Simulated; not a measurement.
CH$_{6}$B$_{2}$ClGa. Total charge 0; spin multiplicity 1. The bonds changed during the relaxation, so this is another structure than the one it started from.

```xyz
11

B     0.225   -1.358   -0.693
B    -0.409    0.048   -0.727
C    -0.984    1.449   -0.654
Ga    1.177   -0.748    1.110
Cl    0.045    0.265    2.683
H    -0.402   -2.177   -0.046
H     1.098   -1.726   -1.427
H    -0.210    2.187   -0.898
H    -1.308    1.655    0.373
H    -1.827    1.592   -1.334
H     2.594   -1.187    1.614
```

(1) List the harmonic frequencies (cm⁻¹, unscaled) at PBE0-D4/def2-TZVP. (Best estimate.)

(2) Is this a minimum?

(3) Give the ideal-gas thermochemistry at 298.15 K and 1 bar (rigid rotor, harmonic oscillator; point group C1, symmetry number 1).

(4) And at 400, 500, 600, 800 and 1000 K?

Answers

(1) The program gave: 53, 76, 104, 122, 185, 309, 364, 377, 413, 481, 554, 586, 685, 775, 857, 874, 1039, 1270, 1408, 1422, 1438, 1964, 2461, 2612, 3033, 3104, 3130.

(2) Yes, all 27 modes are real.

(3) Zero-point energy 177.6 kJ/mol; H(298) − E = 203.3 kJ/mol; entropy 391.3 J/(mol·K), of which translation 170.9, rotation 117.5, vibration 102.9; G(298) − E = 86.6 kJ/mol. Modes under 100 cm⁻¹ are hindered rotations or soft bends, so the harmonic entropy is rough.

(4) 
```tsv
T (K)	H − E (kJ/mol)	S (J/mol/K)	G − E (kJ/mol)
400	217.4	432.0	44.6
500	233.0	466.7	-0.4
600	250.0	497.6	-48.6
800	287.0	550.8	-153.6
1000	327.4	595.8	-268.4
```

Wall-clock times of runs on this molecule (11 atoms): PBE0-D4/def2-TZVP relaxation, 6 min; PBE0-D4/def2-TZVP vibrational analysis, 7.5 min. They ran on 4 threads of Intel Xeon at 2.5 GHz. The hosts were shared with other jobs. The program was a development build.
